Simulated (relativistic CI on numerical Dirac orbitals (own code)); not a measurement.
Radial parameters of Og77+

Computed by Dirac-Coulomb-Breit CI, orbitals from a KLI potential per configuration, a model potential for QED, unscaled Slater integrals (own radial code, finite nucleus).

Slater integrals F^k, G^k are unscaled and averaged over j, outside the closed core [Ar] 3d10; ζ comes from projecting the Hamiltonian with its Breit term on Σ l·s of the shell.

- 4s2.4p6.4d5: F^2(4d,4d) = 450710, F^4(4d,4d) = 306740, ζ(4d) = 657560 cm⁻¹; <r>(4d) = 0.2188, <r^2>(4d) = 0.05497 (bohr units).
- 4s2.4p6.4d4.4f: F^2(4d,4d) = 450530, F^4(4d,4d) = 306620, ζ(4d) = 657100, F^2(4d,4f) = 457720, F^4(4d,4f) = 295450, G^1(4d,4f) = 428230, G^3(4d,4f) = 306670, G^5(4d,4f) = 228850, ζ(4f) = 151200 cm⁻¹; <r>(4d) = 0.2189, <r^2>(4d) = 0.05503, <r>(4f) = 0.1992, <r^2>(4f) = 0.04466 (bohr units).
- 4s2.4p5.4d6: ζ(4p) = 6.7034e+06, F^2(4d,4d) = 450710, F^4(4d,4d) = 306730, F^2(4p,4d) = 449600, G^1(4p,4d) = 543240, G^3(4p,4d) = 347840, ζ(4d) = 657020 cm⁻¹; <r>(4p) = 0.2141, <r^2>(4p) = 0.05261, <r>(4d) = 0.2187, <r^2>(4d) = 0.05497 (bohr units).

Task: Give the Racah parameters of the d shell in 4s2.4p6.4d5.

Result: B = F²/49 − 5F⁴/441 = 5720 cm⁻¹ and C = 35F⁴/441 = 24344 cm⁻¹.

Averages of the first 9 configurations, taken without configuration mixing, which lowers the lowest level and can move excited configurations by several eV; other configurations of the list can lie among them:

```tsv
Configuration	Parity	States	Average energy above the lowest level (eV)
4s2.4p6.4d5	even	252	411.1
4s2.4p6.4d4.4f	odd	2940	933.4
4s2.4p5.4d6	odd	1260	1315.5
4s.4p6.4d5.4f	odd	7056	2919.6
4p6.4d7	even	120	4402.8
4p5.4d8	odd	270	5302.7
4s2.4p6.4d3.5s2	even	120	3522.8
4s2.4p6.4d2.4f.5s2	odd	630	4042.7
4s.4p6.4d3.4f.5s2	odd	3360	6034.4
```

Time and hardware: the calculation behind this took 1.9 s of wall time on one thread of Arm Neoverse N1. The host was shared with other jobs.
